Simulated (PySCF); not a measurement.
## Electronic absorption of RuCp(CO)2(vinyl)

Compound: RuCp(CO)2(vinyl), C9H8O2Ru (singlet state).
SMILES: `C=[CH][Ru+]1234(<-[C-]#[O+])(<-[C-]#[O+])<-[cH]5[cH]->1[cH]->2[cH-]->3[cH]->45`

The calculation used TDDFT PBE0/def2-SVPD, vertical, gas phase, core orbitals frozen in the response, def2 core potentials past Kr in PySCF. Geometry: PBE0-D3(BJ)/def2-SVP; no solvent, vibrations or thermal averaging. Spin–orbit coupling is left out.

```csv
state,E (eV),λ (nm),f,"main configurations (H = HOMO, L = LUMO)"
S1,4.20,295.2,0.0004,H→L (88%)
S2,4.50,275.5,0.0023,"H-2→L (50%), H→L+1 (27%), H-1→L (10%)"
S3,4.58,270.7,0.014,"H→L+1 (55%), H-2→L (23%)"
S4,4.79,259.0,0.0006,"H-1→L (44%), H-2→L+1 (28%)"
S5,4.84,256.0,0.0027,"H-2→L+1 (42%), H-1→L (28%), H-1→L+1 (10%)"
S6,5.11,242.5,0.0028,"H→L+2 (71%), H→L+4 (8%)"
S7,5.28,234.7,0.039,"H-1→L+1 (62%), H-2→L+1 (10%)"
S8,5.30,233.8,0.0068,"H→L+4 (38%), H→L+5 (14%), H-2→L+2 (11%)"
S9,5.35,231.6,0.0053,"H→L+3 (28%), H→L+4 (22%), H-2→L+2 (15%)"
S10,5.49,226.0,0.0041,"H→L+3 (49%), H-2→L+2 (11%), H→L+4 (11%)"
```

Triplets, Tamm–Dancoff:

| state | E (eV) | λ (nm) | main configurations (H = HOMO, L = LUMO) |
| --- | --- | --- | --- |
| T1 | 3.89 | 318.4 | H→L (72%), H-1→L (11%) |
| T2 | 3.99 | 310.6 | H-2→L (42%), H→L+1 (33%) |
| T3 | 4.06 | 305.4 | H→L+1 (43%), H-2→L (30%) |
| T4 | 4.24 | 292.6 | H→L+7 (21%), H→L+5 (16%), H→L+2 (12%) |

The lowest singlet comes at 295 nm (405 kJ/mol) in the ultraviolet; it is dark (f under 0.0005); its leading configuration is HOMO→LUMO (88%). The strongest level in the table is S7 at 5.28 eV (235 nm, f = 0.039). For S1 the Löwdin share of ruthenium is 32% in HOMO and 27% in LUMO. The listed states span 1.29 eV, and the widest gap between neighbours is 0.30 eV (S1 to S2). Weighted by f, the mean energy of these states is 5.12 eV. Of the 10 states listed, 2 reach f = 0.01 and 1 stays under 0.0005. Singlets were solved by full linear response, triplets in the Tamm–Dancoff approximation.

Time and hardware: the TDDFT PBE0/def2-SVPD run behind this (20 atoms in its input) took 7.8 min of wall time on one thread of Intel Xeon at 2.5 GHz, with a peak memory of 1.6 GiB. The host was shared with other jobs.
